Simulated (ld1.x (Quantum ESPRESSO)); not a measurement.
Building the RRKJ potential for erbium (Er) (LDA (PZ), scalar-relativistic).

ld1.x (Quantum ESPRESSO) 7.5 input, shortened:

```
&input
   title='Er', zed=68., rel=1, dft='PZ', iswitch=3,
   config='[Xe] 4f12 5d0 6s1 6p1'
 /
 &inputp
   pseudotype=2, tm=.false., lloc=2,
   nlcc=.true.
 /
4
5S  1  0   2.00   0.00  1.70  1.70  0.0
5P  2  1   6.00   0.00  1.65  1.65  0.0
4F  4  3  12.00   0.00  1.15  1.15  0.0
5D  3  2   0.00   0.00  2.85  2.85  0.0
 &test
   configts(1)='4f12 5s2 5p6 5d0 6s1 6p1'
 /
```

Occupied shells without a wave of their own: 6p, 6s. They enter only through the test configuration that unscreens the potential, and ld1.x also counts them in the model core charge.

(1) Is a potential produced?

Results:

(1) No. ld1.x (Quantum ESPRESSO) 7.5 stopped with "run_pseudo: Errors in PS-KS equation": the pseudo-atom solver did not find the valence states with the expected number of nodes, which is the usual sign of a ghost state. Before that it printed "Warning: n=2, l=0 expected 1 nodes, found 2".

Cost: the run behind this lasted 0.41 s of wall time on one thread (processor not recorded).
